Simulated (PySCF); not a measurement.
## Assigning NMR signals

Molfile (atoms numbered from 1):
```
C7H6F4
     RDKit          3D

 17 17  0  0  0  0  0  0  0  0999 V2000
    0.6305    1.5016    1.6747 F   0  0  0  0  0  0  0  0  0  0  0  0
    0.3313    1.2028    0.3470 C   0  0  2  0  0  0  0  0  0  0  0  0
   -1.1307    1.4326    0.1204 C   0  0  0  0  0  0  0  0  0  0  0  0
   -1.9724    0.4817   -0.2451 C   0  0  0  0  0  0  0  0  0  0  0  0
   -1.5659   -0.9312   -0.5033 C   0  0  0  0  0  0  0  0  0  0  0  0
   -0.1099   -1.1647   -0.3125 C   0  0  0  0  0  0  0  0  0  0  0  0
    0.7412   -0.2151    0.0549 C   0  0  0  0  0  0  0  0  0  0  0  0
    2.2073   -0.5132    0.2220 C   0  0  0  0  0  0  0  0  0  0  0  0
    2.5750   -0.6581    1.5021 F   0  0  0  0  0  0  0  0  0  0  0  0
    2.9813    0.4576   -0.2924 F   0  0  0  0  0  0  0  0  0  0  0  0
    2.5710   -1.6488   -0.4003 F   0  0  0  0  0  0  0  0  0  0  0  0
    0.9390    1.9088   -0.2410 H   0  0  0  0  0  0  0  0  0  0  0  0
   -1.4649    2.4398    0.3167 H   0  0  0  0  0  0  0  0  0  0  0  0
   -3.0207    0.7039   -0.3835 H   0  0  0  0  0  0  0  0  0  0  0  0
   -1.8429   -1.2194   -1.5238 H   0  0  0  0  0  0  0  0  0  0  0  0
   -2.1237   -1.6000    0.1619 H   0  0  0  0  0  0  0  0  0  0  0  0
    0.2476   -2.1665   -0.5077 H   0  0  0  0  0  0  0  0  0  0  0  0
  1  2  1  0
  2  3  1  0
  3  4  2  0
  4  5  1  0
  5  6  1  0
  6  7  2  0
  7  8  1  0
  8  9  1  0
  8 10  1  0
  8 11  1  0
  7  2  1  0
  2 12  1  6
  3 13  1  0
  4 14  1  0
  5 15  1  0
  5 16  1  0
  6 17  1  0
M  END
```

Theory: NMR shieldings at PBE0/pcSseg-1/GIAO, geometry from GFN2-xTB, in PySCF (fast rotation and ring inversion assumed for equivalent nuclei, one conformer, no relativistic terms, in vacuum).

Chemical shifts δ = σref − σ; 13C and 1H against TMS, all at this level.

Q: Assign these signals to the numbered atoms. 13C{1H} NMR (computed): δ 142.3, 135.9, 135.1, 132.6, 132.6, 81.0, 31.8.

A: 
142.3 → C6, alkene CH: the olefinic region
135.9 → C4, alkene CH
135.1 → C7, fully substituted alkene carbon: an sp2 carbon of a C=C bond
132.6 → C3, alkene CH: the olefinic region
132.6 → C8, CF3 carbon: 3 electronegative neighbours deshield it
81.0 → C2, allylic sp3 CH bonded to F: pulled downfield by the heteroatom
31.8 → C5, allylic sp3 CH2: aliphatic region, no heteroatom directly attached

C4 and C7; C3 and C8 lie closer than the usual error of such a calculation, so a measured spectrum could show them in the other order.

Q: Assign these signals to the numbered atoms. 1H NMR (300 MHz, computed): δ 7.07 (m, 1H), 6.49 (m, 1H), 6.38 (m, 1H), 6.01 (m, 1H), 3.14 (m, 1H), 2.98 (m, 1H).

A: 
7.07 → H17, hydrogen on an alkene CH: a vinylic proton, deshielded by the sp2 carbon and the C=C anisotropy
6.49 → H13, hydrogen on an alkene CH
6.38 → H14, hydrogen on an alkene CH
6.01 → H12, hydrogen on an allylic sp3 CH bonded to F: its carbon carries F, hence the downfield position
3.14 → H16, hydrogen on an allylic sp3 CH2: allylic position
2.98 → H15, hydrogen on an allylic sp3 CH2

H13 and H14 lie closer than the usual error of such a calculation, so a measured spectrum could show them in the other order.

Splittings by 19F in the carbon and heteronuclear signals aren't shown, as no couplings were computed. Shifts are as computed. Against solution values, carbons near 30 ppm lie about +3 ppm off and those near 130 ppm about +5 ppm. Of 1211 compounds with measured shifts, 218 miss one by over three times the rms of a fit or turn the order of signals round; such compounds aren't used in these exercises. Multiplicities follow the n + 1 count of equivalent neighbours, as no J values were calculated; m marks all less simple cases, F and P coupling included.

The PBE0/pcSseg-1 NMR shielding run behind this (17 atoms in its input) needed 38 s on one thread (processor not recorded).
